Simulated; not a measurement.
Reactions of BH6InSi, SMILES `B[SiH2][InH2]`.

Calculated with an electronic-structure code (gas phase, PBE0-D4/def2-TZVP geometries, no zero-point term in ΔE). CCSD(T)/CBS is the MP2 limit (def2-TZVPP, def2-QZVPP) plus CCSD(T) − MP2 in def2-TZVPP, frozen cores. This one scheme is used for every species. DFT in def2-TZVPP. def2 core potentials past Kr. For Ge, In outer-core shells are correlated without core-valence functions, which leaves a few kJ/mol of doubt a bond. Scalar relativity is left out up to krypton. One conformer a species, not always the lowest. Close contacts that the SMILES don't draw, and that count in the energies: H···Al 2.02 Å in `B[NH][Al]([F])[SH]`; O···B 1.66 Å in `BC(O)O`.

| reaction | CCSD(T)/CBS(def2) (kJ/mol) |
| --- | --- |
| `B[SiH2][InH2]` + `[NH2][Al]([F])[SH]` → `B[NH][Al]([F])[SH]` + `[SiH3][InH2]` | -115 |
| `B[SiH2][InH2]` + `[SiH3]C1=CCO1` → `BC1=CCO1` + `[SiH3][SiH2][InH2]` | -37 |
| `B[SiH2][InH2]` + `C[N](C)[GeH3]` → `C[N]([GeH3])[InH2]` + `B[SiH2]C` | -45 |
| `B[SiH2][InH2]` + `CCO` → `BOCC` + `[SiH3][InH2]` | -143 |
| `B[SiH2][InH2]` + `NC(O)O` → `N[SiH2][InH2]` + `BC(O)O` | ? |
| `B[SiH2][InH2]` + `NC(O)O[SiH3]` → `B[SiH2]C(N)O` + `[SiH3][O][InH2]` | 6 |
| `B[SiH2][InH2]` + CH₃OH → `B[SiH2]OC` + `[InH3]` | ? |

Q: Fill in the missing values. (An estimate is asked.)

A: The calculation gave: `B[SiH2][InH2]` + `NC(O)O` → `N[SiH2][InH2]` + `BC(O)O`: -42.6 kJ/mol; `B[SiH2][InH2]` + CH₃OH → `B[SiH2]OC` + `[InH3]`: -20.9 kJ/mol.

Largest T1 diagnostic: 0.015, for `[SiH3][O][InH2]`.

Wall-clock times of runs on species here (4 to 13 atoms): PBE0-D4/def2-TZVPP single point (21 runs), 1.1 to 4.4 s each on 2 to 4 threads, plus one NVIDIA H100 GPU for one of the runs; PBE0-D4/def2-TZVP vibrational analysis (18 runs), 29 s to 3.4 min each on 2 to 4 threads, plus one NVIDIA H100 GPU for one of the runs. They ran on various AMD EPYC, Arm Neoverse and Intel Xeon processors (where recorded). Some hosts and some GPUs were shared with other jobs. The program was a development build.
